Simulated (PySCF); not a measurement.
Compound: trans-Sn(NCMe)2F4, C4H6F4N2Sn.
Structure used (PBE0-D3(BJ)/def2-SVP), in Å, numbered top down from 1:
```
atom  x, y, z in Å
Sn1    0.099    0.003    0.003
N2     0.083   -0.005    2.292
C3     0.020   -0.009    3.440
C4    -0.061   -0.012    4.883
H5     0.435    0.884    5.283
H6     0.437   -0.908    5.279
H7    -1.116   -0.013    5.192
N8     0.069    0.026   -2.285
C9     0.003    0.016   -3.432
C10   -0.081    0.006   -4.875
H11   -0.717   -0.829   -5.202
H12    0.924   -0.115   -5.303
H13   -0.515    0.953   -5.227
F14    2.038    0.011    0.000
F15   -1.843   -0.013    0.014
F16    0.086    1.943    0.015
F17    0.110   -1.938   -0.015
```

Computed with PBE0-D3(BJ)/def2-SVP geometry optimisation, gas phase, def2 core potentials past Kr in PySCF.

Problem. Which atoms are bound to Sn1, and at what distances?

Solution. 6 atoms: F14 1.940 Å, F16 1.940 Å, F17 1.940 Å, F15 1.942 Å, N8 2.288 Å, N2 2.289 Å. The nearest atom not counted as bound is C9, at 3.44 Å (others tie with it).

Problem. List the angles at Sn1.

Solution. 
| angle | degrees | distance of the outer atoms (Å) |
| --- | --- | --- |
| F16–Sn1–F17 | 179.8 | 3.88 |
| F14–Sn1–F15 | 179.7 | 3.88 |
| N2–Sn1–N8 | 178.8 | 4.58 |
| N8–Sn1–F14 | 90.7 | 3.02 |
| N2–Sn1–F14 | 90.5 | 3.01 |
| N2–Sn1–F17 | 90.3 | 3.01 |
| F14–Sn1–F16 | 90.1 | 2.75 |
| F15–Sn1–F16 | 90.1 | 2.75 |
| N8–Sn1–F17 | 90.1 | 3.00 |
| F14–Sn1–F17 | 89.9 | 2.74 |
| F15–Sn1–F17 | 89.9 | 2.74 |
| N2–Sn1–F16 | 89.8 | 3.00 |
| N8–Sn1–F16 | 89.8 | 2.99 |
| N8–Sn1–F15 | 89.6 | 2.99 |
| N2–Sn1–F15 | 89.3 | 2.98 |

Problem. What is the shape at Sn1?

Solution. Octahedral: the three widest angles are 179.8°, 179.7° and 178.8°, the others run from 89.3° to 90.7°.

Problem. What are the other bond lengths?

Solution. N2–C3, N8–C9 1.150 Å; C3–C4, C9–C10 1.445 Å. (A selection.)

Problem. Give some angles away from the centre.

Solution. Sn1–N2–C3 177.3°, N2–C3–C4 179.9°.

Point group: near Cs, missed by 0.24 Å at most; the miss may be what the optimiser left on a soft mode. Charge 0, singlet. No frequency check.

Cost: the PBE0-D3(BJ)/def2-SVP geometry optimisation behind this (17 atoms in its input) took 3.1 min of wall time on one thread of Arm Neoverse V1, with a peak memory of 0.98 GiB. The host was shared, so the time is rough.
